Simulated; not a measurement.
All-electron atom: Sg I in [Rn] 5f14 6d4 7s2.

Calculated with a radial shooting solver on a logarithmic mesh with Libxc functionals: scalar-relativistic Kohn-Sham, SCAN, spin-unpolarised, spherical densities, finite nucleus; meta-GGA in the generalised Kohn-Sham scheme; Fermi nuclear charge, rms radius 5.97 fm (estimated from 0.836 A^(1/3) + 0.57 fm).

Energy parts (eV):
part                       energy
total                 -1100983.78
kinetic                1394921.95
electron-nucleus      -2878542.96
Hartree                 399383.66
exchange-correlation    -16746.44

Orbitals (lengths in bohr, moments of r in powers of bohr; r(max) is where P^2 peaks):
[
 {"orbital": "1s", "occ.": "2", "eigenvalue (eV)": "-165863.1", "r(max)": "0.006074", "<r^4>": "8.801e-08", "<r>": "0.01087"},
 {"orbital": "2s", "occ.": "2", "eigenvalue (eV)": "-32919.93", "r(max)": "0.03811", "<r^4>": "0.00001111", "<r>": "0.04556"},
 {"orbital": "2p", "occ.": "6", "eigenvalue (eV)": "-25653.35", "r(max)": "0.03431", "<r^4>": "0.00001217", "<r>": "0.04465"},
 {"orbital": "3s", "occ.": "2", "eigenvalue (eV)": "-8696.278", "r(max)": "0.1093", "<r^4>": "0.0003919", "<r>": "0.1183"},
 {"orbital": "3p", "occ.": "6", "eigenvalue (eV)": "-6734.711", "r(max)": "0.1160", "<r^4>": "0.0005379", "<r>": "0.1262"},
 {"orbital": "3d", "occ.": "10", "eigenvalue (eV)": "-5395.932", "r(max)": "0.09583", "<r^4>": "0.0004282", "<r>": "0.1160"},
 {"orbital": "4s", "occ.": "2", "eigenvalue (eV)": "-2408.421", "r(max)": "0.2424", "<r^4>": "0.007423", "<r>": "0.2530"},
 {"orbital": "4p", "occ.": "6", "eigenvalue (eV)": "-1770.786", "r(max)": "0.2664", "<r^4>": "0.01134", "<r>": "0.2793"},
 {"orbital": "4d", "occ.": "10", "eigenvalue (eV)": "-1258.235", "r(max)": "0.2690", "<r^4>": "0.01387", "<r>": "0.2885"},
 {"orbital": "4f", "occ.": "14", "eigenvalue (eV)": "-761.9339", "r(max)": "0.2285", "<r^4>": "0.01326", "<r>": "0.2763"},
 {"orbital": "5s", "occ.": "2", "eigenvalue (eV)": "-584.3517", "r(max)": "0.4878", "<r^4>": "0.1143", "<r>": "0.5069"},
 {"orbital": "5p", "occ.": "6", "eigenvalue (eV)": "-377.0082", "r(max)": "0.5522", "<r^4>": "0.1990", "<r>": "0.5789"},
 {"orbital": "5d", "occ.": "10", "eigenvalue (eV)": "-195.4928", "r(max)": "0.6098", "<r^4>": "0.3614", "<r>": "0.6600"},
 {"orbital": "5f", "occ.": "14", "eigenvalue (eV)": "-29.5406", "r(max)": "0.7016", "<r^4>": "1.471", "<r>": "0.8620"},
 {"orbital": "6s", "occ.": "2", "eigenvalue (eV)": "-89.4436", "r(max)": "1.002", "<r^4>": "2.515", "<r>": "1.089"},
 {"orbital": "6p", "occ.": "6", "eigenvalue (eV)": "-40.2278", "r(max)": "1.222", "<r^4>": "7.112", "<r>": "1.387"},
 {"orbital": "6d", "occ.": "4", "eigenvalue (eV)": "-3.8391", "r(max)": "1.725", "<r^4>": "85.05", "<r>": "2.322"},
 {"orbital": "7s", "occ.": "2", "eigenvalue (eV)": "-7.2637", "r(max)": "2.504", "<r^4>": "152.6", "<r>": "2.947"}
]

The highest occupied level is 6d at -3.839 eV. The density falls to 0.001 e/bohr^3 at r = 4.76 bohr.

Run time: the calculation behind this took 0.14 s (wall time) on one thread (processor not recorded).
